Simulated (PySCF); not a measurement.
# Structure from 2D NMR

Compound of formula C₇H₆F₂. Correlations simulated from computed shifts and the bond graph:

HSQC (one-bond C–H):
| δH | δC |
| --- | --- |
| 7.93 | 133.0 |
| 7.81 | 136.5 |
| 7.80 | 134.2 |
| 6.79 | 122.8 |

COSY cross peaks (H two or three bonds apart, from the bond graph; peaks can be absent where the dihedral angle is near 90°):
| δH | δH |
| --- | --- |
| 7.93 | 7.80 |
| 7.81 | 7.80 |

HMBC (two and three bonds, from the bond graph):
| δH | δC |
| --- | --- |
| 7.93 | 142.4, 136.5, 134.2, 133.0, 122.8 |
| 7.81 | 134.2, 133.0 |
| 7.80 | 142.4, 136.5, 134.2, 133.0 |
| 6.79 | 142.4, 133.0 |

Carbons without hydrogens: δ 142.4.

[PySCF 2.14.0 with density-fitted response routines: PBE0/pcSseg-1 with gauge-including orbitals; GFN2-xTB geometry; relativity neglected; averaged over atoms made equivalent by symmetry, fast rotation or ring inversion; no solvent model; one computed conformer]

Chemical shifts δ = σref − σ; TMS for ¹H, ¹³C, all at this level.

Exchangeable hydrogens are left out of these lists.

Assemble the structure.

## Answers

SMILES FC(F)c1ccccc1.

Atoms are numbered as in `[F:1][CH:2]([F:3])[c:4]1[cH:5][cH:6][cH:7][cH:8][cH:9]1`. Each H is labelled by its parent atom.

δC 142.4 is C4, a substituted aromatic carbon. δC 136.5 is C7, an aromatic CH (δH 7.81). δC 134.2 is C6/C8, an aromatic CH (δH 7.80). δC 133.0 is C5/C9, an aromatic CH (δH 7.93). δC 122.8 is C2, an sp3 CH bonded to 2 F, on an aromatic ring (δH 6.79). HMBC from δH 7.93 reaches the proton-free carbon C4. HMBC from δH 7.80 reaches the proton-free carbon C4. HMBC from δH 6.79 reaches the proton-free carbon C4. COSY links 7.93–7.80, 7.81–7.80.

This is the structure that produced the data.

Shifts are as computed. Against solution values, carbons near 30 ppm lie about +3 ppm off and those near 130 ppm about +5 ppm. Of 1211 compounds with measured shifts, 218 miss one by over three times the rms of a fit or turn the order of signals round; such compounds aren't used in these exercises.

The PBE0/pcSseg-1 NMR shielding run behind this (15 atoms in its input) took 25 s of wall time on one thread (processor not recorded).
